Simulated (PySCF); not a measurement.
**TDDFT excited states: C5H5Cl3Hf**

HfCpCl3, C₅H₅Cl₃Hf (singlet state).
Z-matrix (Å and degrees, PBE0-D3(BJ)/def2-SVP geometry), rows numbered from 1:
```
Hf
C   1  2.4880
C   2  1.4179  1   73.86
C   3  1.4149  1   73.50  2   115.25
C   4  1.4190  1   73.58  3   115.05
C   5  1.4146  1   73.46  4   115.14
H   2  1.0905  1  117.51  3   122.68
H   3  1.0889  1  117.94  2  -122.34
H   4  1.0905  1  117.79  3  -122.57
H   5  1.0894  1  118.04  4  -122.18
H   6  1.0890  1  118.10  2   122.15
Cl  1  2.3559  2  141.56  3    63.56
Cl  1  2.3548  2   98.75  3   -66.35
Cl  1  2.3538  2   95.72  3  -172.03
```

Method: PySCF, TDDFT PBE0/def2-SVPD, vertical, gas phase, core orbitals frozen in the response, def2 core potentials past Kr. Spin–orbit coupling is left out.

```json
{"state": "S1", "E (eV)": "4.86", "λ (nm)": "255.3", "ν̃ (cm⁻¹)": "39170", "f": "0.0002", "main configurations (H = HOMO, L = LUMO)": "H→L/L+1 (≥55%), H-1→L/L+1 (≥23%)"}
{"state": "S2", "E (eV)": "4.93", "λ (nm)": "251.7", "ν̃ (cm⁻¹)": "39730", "f": "0.012", "main configurations (H = HOMO, L = LUMO)": "H→L/L+1 (≥59%), H-1→L/L+1 (≥21%)"}
{"state": "S3", "E (eV)": "5.07", "λ (nm)": "244.8", "ν̃ (cm⁻¹)": "40860", "f": "0.021", "main configurations (H = HOMO, L = LUMO)": "H-1→L/L+1 (≥56%), H→L/L+1 (≥29%)"}
{"state": "S4", "E (eV)": "5.08", "λ (nm)": "244.1", "ν̃ (cm⁻¹)": "40970", "f": "0.021", "main configurations (H = HOMO, L = LUMO)": "H-1→L/L+1 (≥52%), H→L/L+1 (≥30%)"}
{"state": "S5", "E (eV)": "5.36", "λ (nm)": "231.4", "ν̃ (cm⁻¹)": "43220", "f": "0.024", "main configurations (H = HOMO, L = LUMO)": "H→L+2 (88%)"}
{"state": "S6", "E (eV)": "5.37", "λ (nm)": "230.8", "ν̃ (cm⁻¹)": "43330", "f": "0.027", "main configurations (H = HOMO, L = LUMO)": "H-1→L+2 (87%)"}
{"state": "S7", "E (eV)": "5.99", "λ (nm)": "207.0", "ν̃ (cm⁻¹)": "48300", "f": "0.038", "main configurations (H = HOMO, L = LUMO)": "H-2→L/L+1 (≥86%)"}
{"state": "S8", "E (eV)": "5.99", "λ (nm)": "207.0", "ν̃ (cm⁻¹)": "48320", "f": "0.038", "main configurations (H = HOMO, L = LUMO)": "H-2→L/L+1 (≥85%)"}
{"state": "S9", "E (eV)": "6.19", "λ (nm)": "200.4", "ν̃ (cm⁻¹)": "49900", "f": "0.0000", "main configurations (H = HOMO, L = LUMO)": "H-2→L+2 (57%), H-3→L/L+1 (≥22%)"}
```

Triplets (Tamm–Dancoff): T1 4.49 eV, H-1→L/L+1 (≥67%), H→L/L+1 (≥18%); T2 4.50 eV, H-1→L/L+1 (≥66%), H→L/L+1 (≥24%); T3 4.56 eV, H→L/L+1 (≥64%), H-1→L/L+1 (≥29%); T4 4.56 eV, H→L/L+1 (≥70%), H-1→L/L+1 (≥19%).

The lowest singlet comes at 255 nm (469 kJ/mol) in the ultraviolet; it is dark (f under 0.0005); its leading configuration is HOMO→LUMO/LUMO+1 (≥55%). The strongest level in the table is S7/S8 at 5.99 eV (207 nm, f = 0.076 summed). S7/S8 lie within about 0.01 eV of each other. For S1 the Löwdin share of hafnium is at most 14% in HOMO and 52% in LUMO (ligand-to-metal charge transfer by this measure); for S7 the Löwdin share of hafnium is at most 3% in HOMO-2 and 52% in LUMO (ligand-to-metal charge transfer by this measure). The listed states span 1.33 eV, and the widest gap between neighbours is 0.62 eV (S6 to S7). Weighted by f, the mean energy of these states is 5.53 eV. Orbitals of the list HOMO-3 to LUMO+2 that lie within 0.01 eV of each other are written together with a slash and their weights summed (≥ marks a lower bound); for degenerate orbitals outside that list single weights are arbitrary. Singlets were solved by full linear response, triplets in the Tamm–Dancoff approximation. The highest level found (6.23 eV, f 0.0000 so far) is left out, since the window may have cut off a degenerate partner.

On Intel Xeon at 2.50 GHz, one thread, on a shared host, this took 3.0 min wall (grids of density and orbitals included) and 1.3 GiB of memory at its peak.
